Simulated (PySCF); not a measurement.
Mean harmonic wavenumber (cm⁻¹) of eight boron compounds: PBE-D3(BJ) beside PBE0-D3(BJ), computed with PySCF for isolated molecules in the bases named; differences from unrounded values. The eight are the first of their class met in an unordered collection, after screening for sound electronic states; none was chosen by its value. Each level has its own optimised geometry.

```
molecule                                                                                                                                 basis  PBE0-D3(BJ)  PBE-D3(BJ)  difference
------------------------------------------------------------------------------------------------------------------------------------  --------  -----------  ----------  ----------
B(H)(Cl)2(HNMe2) (C2H8BCl2N), SMILES CNC.B(Cl)Cl (of its parts, which are bonded in the computed structure), neutral, multiplicity 1  def2-SVP         1388        1341         -47
C₄H₆BNO, SMILES B1(C=NC(C)=C1)O                                                                                                       def2-SVP         1342        1293         -49
B(F)(Br)(vinyl) (C2H3BBrF), SMILES C=CB(F)Br                                                                                          def2-SVP         1230        1190         -40
B(F)2(OH)(HOMe) (CH5BF2O2), SMILES CO.OB(F)F (of its parts, which are bonded in the computed structure), neutral, multiplicity 1      def2-SVP         1289        1240         -49
B(CF3)(H)(OH) (CH2BF3O), SMILES OBC(F)(F)F                                                                                            def2-SVP         1055        1009         -46
B(H)(NHMe)2 (C₂H₉BN₂), SMILES CNBNC                                                                                                   def2-SVP         1507        1458         -50
B(Me)(OH)(SMe) (C2H7BOS), SMILES CSB(C)O                                                                                              def2-SVP         1392        1347         -46
B(CCH)2(OH) (C₄H₃BO), SMILES C#CB(O)C#C                                                                                               def2-SVP         1216        1172         -44
```

PBE-D3(BJ) lies below PBE0-D3(BJ) in 8 and above it in 0 of the eight; the mean signed difference is -46 and the largest -50 cm⁻¹.
